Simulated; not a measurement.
Consider the cleavage of the B–B bond: `CBBOC` + `N[SiH](O)F` → `CBO[SiH](N)F` + `BOC`.

Computed with an electronic-structure code on PBE0-D4/def2-TZVP structures; ΔE is electronic, products minus reactants. CBS: MP2 limit from def2 TZ/QZ plus the TZ coupled-cluster correction, frozen cores. This one scheme is used for every species. DFT in def2-TZVPP. B3LYP here is the variant with VWN-RPA as its local correlation; programs differ in this. Each species was taken in one conformer, which may not be the lowest.

`CBBOC`:

Cartesian coordinates in Å:
```
C 1.742 0.979 -0.357
B 0.329 1.061 0.301
B -1.110 0.576 -0.428
O -1.710 -0.631 -0.376
C -1.156 -1.709 0.346
H 1.773 0.701 -1.411
H 2.274 0.192 0.204
H 2.340 1.881 -0.197
H 0.284 1.560 1.399
H -1.712 1.393 -1.087
H -0.238 -1.419 0.870
H -0.930 -2.526 -0.343
H -1.886 -2.060 1.078
```

`N[SiH](O)F`:

Z-matrix (Å, degrees):
```
Si
O 1 1.629
F 1 1.596 2 112.6
N 1 1.699 2 110.7 3 116.3
H 1 1.474 2 104.5 3 -115.6
H 2 0.959 1 117.0 3 -71.5
H 4 1.007 1 120.5 2 -153.1
H 4 1.006 1 121.6 2 56.5
```

`CBO[SiH](N)F`:

Cartesian coordinates in Å:
```
C -0.912 -2.296 0.551
B 0.053 -1.079 0.681
O -0.199 0.077 0.014
Si 0.568 1.523 -0.019
N 0.463 2.082 -1.608
F -0.184 2.443 1.047
H -1.287 -2.580 1.541
H -1.762 -2.116 -0.109
H -0.362 -3.174 0.192
H 1.041 -1.137 1.372
H 1.972 1.458 0.428
H 0.958 2.903 -1.915
H -0.349 1.896 -2.174
```

`BOC`:

```xyz
8

B    -0.468   -1.170    0.483
O    -0.297    0.147    0.654
C     0.342    0.957   -0.312
H    -0.073   -1.707   -0.520
H    -1.021   -1.763    1.362
H     0.656    0.368   -1.179
H    -0.352    1.737   -0.632
H     1.214    1.430    0.144
```

CCSD(T)/CBS gives -1.76 eV.

**Question.** Another level gave -1.72 eV. Which?
A. PBE-D4/def2-TZVPP
B. PBE0-D4/def2-TZVPP
C. B3LYP-D4/def2-TZVPP
D. r2SCAN-D4/def2-TZVPP

**Answer.** D. r2SCAN-D4 -1.72, B3LYP-D4 -1.78, PBE0-D4 -1.67, PBE-D4 -1.63 eV.

Largest T1 diagnostic among the species: 0.014.

In def2-TZVPP, CCSD(T) changes the Hartree–Fock value by +0.14 eV (the triples alone add +0.00 eV) and MP2 changes it by +0.10 eV. From PBE to PBE0 (25 % exact exchange), in def2-TZVPP and without D4, ΔE moves by −0.04 eV.

CCSD(T)/CBS has its own doubt, a few kJ/mol and more with outer-core shells, so smaller differences from it don't rank the levels.

Wall times of runs on species here (8 to 13 atoms): PBE0-D4/def2-TZVPP single point (4 runs), 1 to 2.6 s each on 2 to 4 threads, plus one NVIDIA H100 GPU for one of the runs; PBE-D4/def2-TZVPP single point (4 runs), 0.9 to 3 s each on 2 to 4 threads, plus one NVIDIA H100 GPU for one of the runs; CCSD(T)/def2-TZVPP single point (4 runs), 3.2 s to 3 min each on 2 to 4 threads, plus one NVIDIA H100 GPU for 2 of the runs; PBE0-D4/def2-TZVP vibrational analysis (3 runs), 28 s to 2.5 min each on 2 to 4 threads. They ran on AMD EPYC 7R13 or Arm Neoverse V1 (where recorded). Some hosts and some GPUs were shared with other jobs. The program was a development build.
